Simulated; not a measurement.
An input meant for Hf(C5H4Me)2(CCH)2 (C16H16Hf) (charge 0, singlet).

```yaml
crystal:
  periodic: [false, false, false]
  atoms:
    - {symbol: Hf, position_ang: [0.062122, 0.289104, -0.141011]}
    - {symbol: C, position_ang: [0.295273, 0.343098, 2.415574]}
    - {symbol: C, position_ang: [1.647282, 0.434277, 3.058068]}
    - {symbol: C, position_ang: [-0.544729, 1.440525, 2.040005]}
    - {symbol: C, position_ang: [-1.742748, 0.924282, 1.467675]}
    - {symbol: C, position_ang: [-1.655585, -0.504432, 1.486891]}
    - {symbol: C, position_ang: [-0.405961, -0.856495, 2.076178]}
    - {symbol: H, position_ang: [2.271520, -0.441572, 2.794315]}
    - {symbol: H, position_ang: [1.556607, 0.468916, 4.164823]}
    - {symbol: H, position_ang: [2.180384, 1.347010, 2.728243]}
    - {symbol: H, position_ang: [-0.290595, 2.500400, 2.158231]}
    - {symbol: H, position_ang: [-2.586628, 1.517290, 1.093502]}
    - {symbol: H, position_ang: [-2.422662, -1.205969, 1.135986]}
    - {symbol: H, position_ang: [-0.029090, -1.874310, 2.229105]}
    - {symbol: C, position_ang: [-0.981316, -0.932523, -2.126176]}
    - {symbol: C, position_ang: [-1.195800, -2.417832, -2.112150]}
    - {symbol: C, position_ang: [-1.905800, 0.069548, -1.699364]}
    - {symbol: C, position_ang: [-1.326150, 1.355908, -1.928908]}
    - {symbol: C, position_ang: [-0.040777, 1.155511, -2.516177]}
    - {symbol: C, position_ang: [0.177044, -0.246982, -2.621968]}
    - {symbol: H, position_ang: [-0.254235, -2.955185, -1.886973]}
    - {symbol: H, position_ang: [-1.561531, -2.768188, -3.101099]}
    - {symbol: H, position_ang: [-1.950126, -2.714605, -1.357014]}
    - {symbol: H, position_ang: [-2.903229, -0.123474, -1.284342]}
    - {symbol: H, position_ang: [-1.788597, 2.325755, -1.705348]}
    - {symbol: Xx, position_ang: [0.665916, 1.942096, -2.801662]}
    - {symbol: H, position_ang: [1.082388, -0.732594, -3.005168]}
    - {symbol: C, position_ang: [1.464202, 1.999241, -0.092698]}
    - {symbol: C, position_ang: [2.315731, 2.899689, -0.037744]}
    - {symbol: H, position_ang: [3.070921, 3.675215, 0.000467]}
    - {symbol: C, position_ang: [1.467712, -1.424009, -0.144078]}
    - {symbol: C, position_ang: [2.295738, -2.347909, -0.143379]}
    - {symbol: H, position_ang: [3.032719, -3.141784, -0.143792]}
basis:
  gaussian: {orbitals: def2-mTZVPP, fitting: {mean_field: def2-universal-jkfit}}
hamiltonian: {xc: {name: revPBE}, dispersion: d3bj}
output: {forces: true}
```

```sh
$ dft run in.yaml --threads 2 --pin off --events-out ev --progress --plain --max-ram 32768MiB --backend cuda --devices 0, --max-vram 18GiB
```

It prints (some lines left out):

```
Error: YAML parse error: error: line 29 column 16: `Xx` is not an element symbol (H … Og, case-exact)
27 |     - {symbol: H, position_ang: [-2.903229, -0.123474, -1.284342]}
28 |     - {symbol: H, position_ang: [-1.788597, 2.325755, -1.705348]}
29 |     - {symbol: Xx, position_ang: [0.665916, 1.942096, -2.801662]}
30 |     - {symbol: H, position_ang: [1.082388, -0.732594, -3.005168]}
31 |     - {symbol: C, position_ang: [1.464202, 1.999241, -0.092698]}
```

What is wrong with this run?

An element symbol is wrong. The input was rejected before any iteration.

Timing: the calculation behind this (33 atoms in its input) lasted 0.05 s of wall time on one NVIDIA H100 GPU, with 2 threads of AMD EPYC 7R13. The host and GPU were shared with other jobs. The program was a development build.
